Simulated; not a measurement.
Initial-state core-level shifts of the seaborgium ion Sg3+ when its valence configuration changes from [Rn] 5f14 6d3. Method: Dirac Kohn-Sham, BLYP, spin-unpolarised, spherical densities, point nucleus; open shells fill j = l - 1/2 first; computed with a radial shooting solver on a logarithmic mesh with Libxc functionals. Shifts are changes of the shell-averaged eigenvalues in eV (positive: less bound).

valence	2s	3s	3d	4p
5f14 6d2 7p1	-3.448	-3.409	-3.419	-3.396
5f13 6d3 7p1	-10.696	-11.277	-11.272	-11.129
5f12 6d4 7p1	-18.132	-19.389	-19.367	-19.069
5f13 6d2 7p2	-14.318	-14.854	-14.860	-14.684
5f13 6d1.5 7s0.5 7p2	-15.661	-16.168	-16.181	-15.982
5f14 6d2 7s1	-2.404	-2.362	-2.371	-2.344
5f13.5 6d3 7s0.5	-4.771	-5.052	-5.050	-4.982
5f14 6d2.5 7p0.5	-1.710	-1.691	-1.696	-1.685
5f12 6d5	-14.989	-16.253	-16.220	-15.948

Time and hardware: 10 timed runs behind this took 0.17 to 0.18 s of wall time each (median 0.18 s), on one thread (processor not recorded).
